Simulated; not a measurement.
Basis-set extrapolation for `CO[SiH](F)Cl` (PBE0-D4/def2-TZVP geometry, frozen core). Multiplicity 1, RHF reference.

|  | def2-TZVPP | def2-QZVPP |
| --- | --- | --- |
| HF | -963.222842 | -963.255819 |
| MP2 correlation | -0.962676 | -1.047268 |
| CCSD(T) correlation | -1.035635 | not run |

Energies in hartree. Use E(X) = E(∞) + A·exp(−7.88·√X) for Hartree–Fock and E(X) = E(∞) + B·X^(−2.97) for correlation, with X = 3 and 4, and add CCSD(T) minus MP2 of the smaller set to the MP2 limit.

Problem. What is the CCSD(T) energy at the basis-set limit?

Solution. HF limit: -963.255819 + (-0.032977) × 0.13774 = -963.26036. MP2 limit: -1.047268 + (-0.084592) × 0.74074 = -1.10993. Higher-order term: -1.035635 − (-0.962676) = -0.07296. Total: -964.44325 hartree, 115.9 kcal/mol below CCSD(T)/def2-TZVPP.

Wall-clock times of runs on this molecule (9 atoms): PBE0-D4/def2-TZVPP single point, 1.3 s; PBE0-D4/def2-TZVP vibrational analysis, 58 s. They ran on 4 threads of Intel Xeon 6975P-C. The hosts were shared, and the program was a development build.
